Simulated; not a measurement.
Program: an electronic-structure code.

Input file:

```yaml
crystal:
  periodic: [false, false, false]
  atoms:
    - { symbol: B, position_ang: [-0.160583, -0.298207, 0.079802] }
    - { symbol: O, position_ang: [-0.118806, -1.015268, 1.258722] }
    - { symbol: H, position_ang: [-0.999156, -1.222383, 1.61178] }
    - { symbol: "N", position_ang: [1.125367, 0.248119, -0.357911] }
    - { symbol: H, position_ang: [1.948022, -0.185709, 0.070243] }
    - { symbol: H, position_ang: [1.274163, 0.397829, -1.358412] }
    - { symbol: "N", position_ang: [-1.334935, -0.081859, -0.694481] }
    - { symbol: H, position_ang: [-2.265477, -0.2885, -0.334083] }
    - { symbol: H, position_ang: [-1.359526, 0.624975, -1.428248] }
    - { symbol: F, position_ang: [0.330402, 2.435247, 0.872756] }
    - { symbol: H, position_ang: [0.774131, 1.707959, 0.407933] }
basis:
  gaussian: { orbitals: def2-SVP }
hamiltonian:
  xc: pbe
neb:
  order_check: false
  images: 7
  f_tol: 0.2
  max_iterations: 8
  final_atoms:
    - { symbol: B, position_ang: [0.09530333, 0.68007199, -0.54913687] }
    - { symbol: O, position_ang: [-0.2397614, -0.24209871, 2.23175569] }
    - { symbol: H, position_ang: [-0.77195269, -0.32153112, 1.40778377] }
    - { symbol: "N", position_ang: [1.28162112, 0.07463241, -1.02159838] }
    - { symbol: H, position_ang: [1.33546228, -0.90009176, -1.30955432] }
    - { symbol: H, position_ang: [2.1879284, 0.48560071, -0.80340729] }
    - { symbol: "N", position_ang: [-1.19943059, 0.05369845, -0.56217455] }
    - { symbol: H, position_ang: [-1.36684439, -0.82010277, -1.06051881] }
    - { symbol: H, position_ang: [-2.03141, 0.64355278, -0.51672963] }
    - { symbol: F, position_ang: [0.15803796, 1.94338917, -0.04582117] }
    - { symbol: H, position_ang: [-0.23535201, 0.72508184, 2.35750257] }
  initial_path: idpp
  optimiser: bfgs
```

Run as:

```bash
$ dft run input.yaml --threads 2 --pin off --max-ram 3072MiB --backend cpu --events-out ev --progress --plain --runs-dir out
```

Question: Does this input run?

Answer: The program refused the input.

```
Error: YAML parse error: error: line 37 column 14: unknown variant `bfgs`, expected one of quadratic_models, fire, lbfgs
  --> <input>:37:14
   |
35 |     - { symbol: H, position_ang: [-0.23535201, 0.72508184, 2.35750257] }
36 |   initial_path: idpp
37 |   optimiser: bfgs
   |              ^ unknown variant `bfgs`, expected one of quadratic_models, fire, lbfgs
```

The PBE/def2-SVP path search behind this (11 atoms in its input) lasted 0.02 s of wall time on 2 threads of Intel Xeon 6975P-C (Granite Rapids). The host was shared with other jobs. The program was a development build.
